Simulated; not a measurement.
Basis-set extrapolation for `FCOB[SiH3]` (PBE0-D4/def2-TZVP geometry, frozen core). Multiplicity 1, RHF reference.

```
                      def2-TZVPP   def2-QZVPP
                 HF  -529.406785  -529.426696
    MP2 correlation    -0.877051    -0.946764
CCSD(T) correlation    -0.954822      not run
```

Energies in hartree. Use E(X) = E(∞) + A·exp(−7.88·√X) for Hartree–Fock and E(X) = E(∞) + B·X^(−2.97) for correlation, with X = 3 and 4, and add CCSD(T) minus MP2 of the smaller set to the MP2 limit.

**Question.** What is the CCSD(T) energy at the basis-set limit?

**Answer.** HF limit: -529.426696 + (-0.019911) × 0.13774 = -529.42944. MP2 limit: -0.946764 + (-0.069713) × 0.74074 = -0.99840. Higher-order term: -0.954822 − (-0.877051) = -0.07777. Total: -530.50561 hartree, 378.1 kJ/mol below CCSD(T)/def2-TZVPP.

Wall times of runs on this molecule (11 atoms): PBE0-D4/def2-TZVPP single point, 1.9 s; PBE0-D4/def2-TZVP vibrational analysis, 2.7 min. They ran on 4 threads of virtual AMD Turin. The hosts were shared, so the times are rough. The program was a development build.
